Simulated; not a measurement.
Two members of one family (Series YX3), computed with an electronic-structure code in the gas phase; def2 core potentials for Y, no spin–orbit coupling. A dash marks a value that wasn't run or was left out as unsound. The structures are stationary points that may keep the symmetry of their start. Remarks come from the PBE and PBE0 runs and from stability tests at other levels; not every state was tested. A HOMO above zero means that the electron is unbound at that level and held by the basis, or that self-interaction error raises the level; the energy of removing that electron tells which.

First: YCl3 (singlet, charge 0, PBE-D4/def2-SVP geometry).

```xyz
4

Y     0.0004    0.0020   -0.0022
Cl    0.5697    1.8562    1.4851
Cl    1.7624   -1.4508   -0.8748
Cl   -2.3325   -0.4073   -0.6081
```

```
                 level  HOMO (eV)  LUMO (eV)  gap (eV)  vertical EA (eV)
     PBE-D4/def2-TZVPD      -7.77      -3.71      4.06              1.50
      PBE0-D4/def2-SVP      -9.04      -2.93      6.11                 –
    PBE0-D4/def2-TZVPD      -9.14      -2.93      6.21              1.50
CAM-B3LYP-D4/def2-TZVP     -10.47      -2.17      8.30                 –
     LC-ωPBE/def2-TZVP     -11.92      -0.85     11.07                 –
```

Metal–donor distances: 3 × Cl 2.44 Å. Remarks: HOMO above zero (-1 doublet).

Second: YMe3 (singlet, charge 0, PBE-D4/def2-SVP geometry).

Cartesian coordinates in Å:
```
Y 0.054 -0.308 0.915
C 1.415 -1.525 -0.539
H 2.399 -1.034 -0.718
H 0.910 -1.602 -1.531
H 1.628 -2.572 -0.216
C -2.104 -0.452 0.039
H -2.267 0.394 -0.668
H -2.924 -0.390 0.794
H -2.268 -1.389 -0.542
C 0.701 1.922 0.669
H -0.171 2.615 0.661
H 1.220 2.047 -0.311
H 1.408 2.295 1.447
```

Estimate how these quantities change from the first to the second (second minus first).


```csv
level,Δ HOMO (eV),Δ LUMO (eV),Δ gap (eV),Δ vertical EA (eV)
PBE-D4/def2-TZVPD,2.60,1.31,-1.29,-0.81
PBE0-D4/def2-SVP,2.83,1.28,-1.54,–
PBE0-D4/def2-TZVPD,2.79,1.17,-1.62,-0.78
CAM-B3LYP-D4/def2-TZVP,2.77,0.97,-1.80,–
LC-ωPBE/def2-TZVP,2.87,0.63,-2.23,–
```

Metal–donor distances: 3 × C 2.33 Å. Remarks: HOMO above zero (-1 doublet).

Wall times with 4 to 13 atoms in the input: PBE0-D4/def2-SVP single point (2 runs), 1.2 to 1.4 s each; LC-wPBE/def2-TZVP single point (2 runs), 1.8 to 3.9 s each; CAM-B3LYP-D4/def2-TZVP single point (2 runs), 2.6 to 3.3 s each; PBE-D4/def2-TZVPD single point (4 runs), 1.9 to 5.5 s each; PBE0-D4/def2-TZVP single point (2 runs), 3.2 to 6 s each; PBE0-D4/def2-TZVPD single point (4 runs), 2.6 to 9.1 s each; PBE-D4/def2-SVP relaxation (2 runs), 8 to 13 s each. They ran on 4 threads of Arm Neoverse V1. This isn't a like-for-like benchmark. The hosts were shared, and the program was a development build.
